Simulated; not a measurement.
A set of 12 reactions (ligand exchange), with CCSD(T)/CBS values in kJ/mol:

| reaction | ΔE |
| --- | --- |
| `[CH3][Ga]([CH3])[O][SiH3]` + `OC(O)=[Se]` → `OC(=[Se])O[SiH3]` + `[CH3][Ga]([CH3])[OH]` | 19.7 |
| `BC[SiH2]CF` + `CBS` → `BSBC` + `C[SiH2]CF` | -53.5 |
| `CBP` + H₂S → `CBS` + PH₃ | -69.0 |
| `[F][Al]([Cl])[Cl]` + HBr → `[F][Al]([Cl])[Br]` + HCl | -0.9 |
| `BC([SiH3])[SiH2]Cl` + `[NH2][GaH][SiH3]` → `[SiH3][NH][GaH][SiH3]` + `BC[SiH2]Cl` | -36.7 |
| `[SiH3][SiH2][S][GeH3]` + `O=C(O)O` → `O=C(O)O[SiH2][SiH3]` + `[SH][GeH3]` | -14.2 |
| `BOC[SiH2]Cl` + `S[Si](Cl)(Cl)Cl` → `Cl[SiH2]S[Si](Cl)(Cl)Cl` + `BOC` | -79.6 |
| `NC[SiH2]S[SiH3]` + NH₃ → `NC[SiH2]N` + `[SiH3]S` | 20.7 |
| `C[SiH](N)Cl` + `N[SiH](F)S` → `N[Si@H](F)S[Si@@H](N)Cl` + CH₄ | -63.7 |
| `N#[C][Ga]([Cl])[Cl]` + H₂S → `[SH][Ga]([Cl])[Cl]` + `C#N` | -62.1 |
| `N[SiH]([SiH3])Cl` + CH₃SH → `CS[SiH](N)[SiH3]` + HCl | 41.4 |
| `C[Si]N(C)C` + CH₃OH → `CO[Si]C` + `CNC` | -12.8 |

Computed with an electronic-structure code on PBE0-D4/def2-TZVP structures; ΔE is electronic, products minus reactants. CCSD(T)/CBS adds triple-zeta CCSD(T) − MP2 to the extrapolated MP2 energy (def2 sets, frozen cores). This one scheme is used for every species. Functionals use def2-TZVPP. B3LYP here is the variant with VWN-RPA as its local correlation; programs differ in this. For Br, Ga, Ge, Se outer-core shells are correlated without core-valence functions, which leaves a few kJ/mol of doubt a bond. Scalar relativity is left out up to krypton. One conformer a species, not always the lowest.

Q: Give the mean, mean absolute and largest difference (level minus CCSD(T)/CBS, kJ/mol) for: PBE-D4, PBE0-D4, B3LYP-D4, ωB97M-V, PBE, PBE0, B3LYP, HF/def2-TZVPP, MP2/def2-TZVPP, CCSD(T)/def2-TZVPP, HF/def2-QZVPP, MP2/def2-QZVPP, HF/CBS(def2), CCSD/CBS(def2). (Best estimate.)

A: The calculation gave: 
```csv
level,mean,mean absolute,largest
PBE-D4,2.0,4.2,11.9
PBE0-D4,1.5,3.5,10.4
B3LYP-D4,-0.8,2.6,-4.9
ωB97M-V,0.2,2.9,-5.9
PBE,2.7,3.4,9.1
PBE0,2.2,2.9,7.7
B3LYP,0.4,7.6,12.6
HF/def2-TZVPP,-1.5,13.1,-22.6
MP2/def2-TZVPP,-0.4,2.3,-4.6
CCSD(T)/def2-TZVPP,0.7,2.7,6.8
HF/def2-QZVPP,-1.4,13.6,-23.4
MP2/def2-QZVPP,-0.8,2.3,-6.7
HF/CBS(def2),-1.4,13.7,-23.6
CCSD/CBS(def2),0.0,2.3,-4.7
```

The largest T1 diagnostic in the set is 0.016, for `OC(=[Se])O[SiH3]` (customary mark 0.02).

CCSD(T)/CBS is a level of theory with its own doubt, and the functionals carry their triple-zeta basis error, so these figures describe this set and don't rank the functionals.

Wall-clock times of runs on species here (2 to 14 atoms): PBE-D4/def2-TZVPP single point (45 runs), 0.2 to 11 s each on 2 to 4 threads, plus one NVIDIA H100 GPU for 6 of the runs; B97M-V/def2-TZVPP single point (34 runs), 0.55 to 18 s each on 2 to 4 threads, plus one NVIDIA H100 GPU for one of the runs; MP2/def2-QZVPP single point (35 runs), 3.3 to 42 s each on 2 to 4 threads, plus one NVIDIA H100 GPU for 6 of the runs; PBE0-D4/def2-TZVP vibrational analysis (34 runs), 1.5 s to 3.4 min each on 2 to 4 threads, plus one NVIDIA H100 GPU for 2 of the runs. They ran on various AMD EPYC, Arm Neoverse and Intel Xeon processors (where recorded). Some hosts and some GPUs were shared, and the program was a development build.
